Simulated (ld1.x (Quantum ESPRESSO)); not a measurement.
## PBE PAW dataset for Sr (Z = 38), scalar-relativistic all-electron reference.

- Element: strontium (Sr)
- Generator: ld1.x (Quantum ESPRESSO) 7.5
- Type: PAW
- Functional: PBE
- Relativity: scalar-relativistic
- Frozen core: [Ar] 3d10 4s2
- Valence charge: 8
- Reference configuration: 4p6 4d0 5s2 5p0
- Partial waves: 5s (bound): rcut 2.50, rcutus 3.10 bohr; 5s channel at 3.3 Ry: rcut 2.50, rcutus 3.10 bohr; 4p (bound): rcut 2.15, rcutus 2.95 bohr; 5p (bound, empty): rcut 2.15, rcutus 2.95 bohr; 4d (bound, empty): rcut 2.90, rcutus 3.20 bohr; 4d channel at 1.3 Ry: rcut 2.90, rcutus 3.20 bohr
- Local potential: all-electron potential smoothed inside 2.85 bohr (lloc = -2)
- Core correction: Bessel-smoothed model core inside 1.40 bohr
- Augmentation charge: PSQ, inside the norm-conserving radii

(1) Does this generation succeed?

Answers

(1) No. ld1.x (Quantum ESPRESSO) 7.5 stopped with "run_pseudo: Errors in PS-KS equation": the pseudo-atom solver did not find the valence states with the expected number of nodes, which is the usual sign of a ghost state. Before that it printed "Warning: n=1, l=0 expected 0 nodes, found 1".

The run behind this lasted 1.4 s of wall time on one thread (processor not recorded).
